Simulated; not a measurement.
Results of a calculation; reference values are marked as such.
Se4+, configuration [Ar] 3d10 4s2. Code: a radial shooting solver on a logarithmic mesh with Libxc functionals. Model: scalar-relativistic Kohn-Sham, PBE, spin-polarised, spherical densities, finite nucleus; Fermi nuclear charge, rms radius 4.14 fm.

Local quantities along the radius. ELF = 1/(1 + alpha^2) is the electron localisation function; alpha = (tau - tau_W)/tau_unif compares the Pauli kinetic energy density with that of the uniform gas (summed over spins); -r V(r) is the screened charge that the Kohn-Sham potential of spin up presents (atomic units). tau is taken from the large components.

r (bohr),ELF,alpha,-r V(r)
0.001475,1.000,0.01890,33.84
0.001676,1.000,0.01886,33.81
0.001905,1.000,0.01891,33.77
0.002183,1.000,0.01907,33.73
0.002481,1.000,0.01932,33.69
0.00282,1.000,0.01969,33.64
0.003205,1.000,0.02018,33.59
0.003642,1.000,0.02083,33.52
0.00414,1.000,0.02165,33.45
0.004743,0.999,0.02275,33.37
0.00539,0.999,0.02405,33.27
0.006127,0.999,0.02567,33.17
0.006963,0.999,0.02769,33.05
0.007914,0.999,0.03023,32.92
0.008995,0.999,0.03343,32.76
0.01031,0.999,0.03781,32.58
0.01171,0.998,0.04319,32.38
0.01331,0.997,0.05027,32.17
0.01513,0.996,0.05974,31.92
0.0172,0.995,0.07266,31.64
0.01954,0.992,0.09069,31.34
0.02239,0.986,0.1184,30.97
0.02545,0.976,0.1569,30.59
0.02892,0.956,0.2144,30.18
0.03287,0.917,0.3017,29.71
0.03736,0.841,0.4345,29.21
0.0428,0.705,0.6463,28.61
0.04865,0.540,0.9224,28.00
0.05529,0.394,1.241,27.34
0.06284,0.309,1.494,26.62
0.07142,0.295,1.544,25.85
0.08118,0.350,1.363,25.04
0.093,0.474,1.054,24.14
0.1057,0.612,0.7956,23.23
0.1201,0.721,0.6217,22.26
0.1365,0.780,0.5305,21.24
0.1552,0.791,0.5142,20.17
0.1764,0.746,0.5832,19.06
0.2021,0.612,0.7965,17.84
0.2297,0.418,1.180,16.65
0.261,0.273,1.632,15.44
0.2967,0.247,1.745,14.23
0.3372,0.342,1.387,13.08
0.3863,0.532,0.9381,11.87
0.4391,0.682,0.6828,10.74
0.499,0.758,0.5657,9.669
0.5672,0.776,0.5368,8.682
0.6446,0.751,0.5764,7.812
0.7326,0.676,0.6918,7.071
0.8394,0.535,0.9325,6.423
0.954,0.370,1.306,5.933
1.084,0.244,1.758,5.549
1.232,0.200,1.999,5.260
1.401,0.241,1.776,5.052
1.592,0.376,1.289,4.899
1.824,0.589,0.8361,4.747
2.073,0.758,0.5655,4.613
2.356,0.855,0.4111,4.522
2.677,0.902,0.3299,4.474
3.043,0.919,0.2974,4.412
3.459,0.915,0.3052,4.314
3.963,0.882,0.3655,4.202
4.504,0.798,0.5036,4.118
5.119,0.604,0.8091,4.061

On this mesh the ELF has minima near r = 0.071, 0.30, 1.2 bohr, which separate the shells, and maxima near 0.16 (0.79), 0.57 (0.78), 3.0 (0.92).

Self-consistent cycle (total energy in hartree, residual of the potential): 1: -2414.353788, 1e+01; 2: -2422.732685, 6e+00; 3: -2425.994431, 7e-01; 4: -2426.045226, 8e-01; 5: -2426.112880, 1e-01; 6: -2426.114738, 4e-02; 7: -2426.114877, 8e-03; 8: -2426.114877, 1e-04; 9: -2426.114877, 5e-05; 10: -2426.114877, 2e-05; 11: -2426.114877, 1e-05; 12: -2426.114877, 5e-08; 13: -2426.114877, 3e-08; 14: -2426.114877, 1e-08; 15: -2426.114877, 1e-09.

The run behind this took 0.21 s of wall time on one thread of Arm Neoverse N1. The host was shared with other jobs.
